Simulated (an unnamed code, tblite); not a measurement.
Series TiF3X: gap (eV) at several levels, gas phase, relaxed structures; the unnamed code, xTB through tblite. Core potentials for I in the def2 sets, no spin–orbit coupling. Singlets are spin-restricted. Names give formal oxidation states. A dash marks a value that wasn't run or was left out as unsound. The structures are stationary points that may keep the symmetry of their start.

```tsv
species	state	geometry	GFN1-xTB	GFN2-xTB	PBE-D4/def2-TZVP	PBE0-D4/def2-TZVP	PBE0-D4/def2-TZVPD	ωB97X-V/def2-TZVP
TiHF3	singlet	PBE-D4/def2-TZVP	3.16	3.75	3.88	6.58	6.58	11.57
TiClF3	singlet	PBE-D4/def2-SVP	3.19	3.35	4.42	6.76	6.78	11.43
TiIF3	singlet	r2SCAN-D4/def2-SVP	2.66	3.18	3.12	5.10	5.11	9.44
Ti(OH)F3 (TiOF3H)	singlet	PBE-D4/def2-SVP	4.24	4.73	5.15	7.89	7.90	12.77
Ti(NH2)F3 (TiNF3H2)	singlet	PBE0-D4/def2-SVP	2.37	3.05	3.71	6.22	6.23	11.05
Ti(NMeEt)F3 (C3H8F3NTi)	singlet	PBE0-D4/def2-SVP	1.80	2.30	3.05	5.41	–	–
Ti(OtBu)F3 (C4H9F3OTi)	singlet	r2SCAN-D4/def2-SVP	3.32	3.95	4.59	7.02	7.03	11.76
Ti(NEt2)F3 (C4H10F3NTi)	singlet	r2SCAN-D4/def2-SVP	1.78	2.29	2.96	5.31	5.31	–
```

Problem. Estimate the rows for TiBrF3 (singlet, PBE0-D4/def2-SVP geometry); TiMeF3 (CH3F3Ti) (singlet, r2SCAN-D4/def2-SVP geometry); Ti(SMe)F3 (CH3F3STi) (singlet, PBE0-D4/def2-SVP geometry).

Solution. 
```csv
species,state,geometry,GFN1-xTB,GFN2-xTB,PBE-D4/def2-TZVP,PBE0-D4/def2-TZVP,PBE0-D4/def2-TZVPD,ωB97X-V/def2-TZVP
TiBrF3,singlet,PBE0-D4/def2-SVP,3.16,3.22,3.94,6.13,6.14,10.67
TiMeF3 (CH3F3Ti),singlet,r2SCAN-D4/def2-SVP,2.57,3.00,3.81,6.43,6.43,11.27
Ti(SMe)F3 (CH3F3STi),singlet,PBE0-D4/def2-SVP,2.06,2.06,2.81,4.98,4.98,–
```

Over the 8 species that have every level, the mean is 3.08 at GFN1-xTB, 3.53 at GFN2-xTB, 4.08 at PBE-D4/def2-TZVP, 6.52 at PBE0-D4/def2-TZVP, 6.52 at PBE0-D4/def2-TZVPD, 11.24 at ωB97X-V/def2-TZVP. Orbital gaps grow with the share of exact exchange and aren't one observable across functionals.

Cost: r2SCAN-D4/def2-SVP relaxation in the unnamed code (4 runs), 6 to 75 s each on 4 threads. The times give a sense of scale. The hosts were shared with other jobs. The unnamed code was a development build.
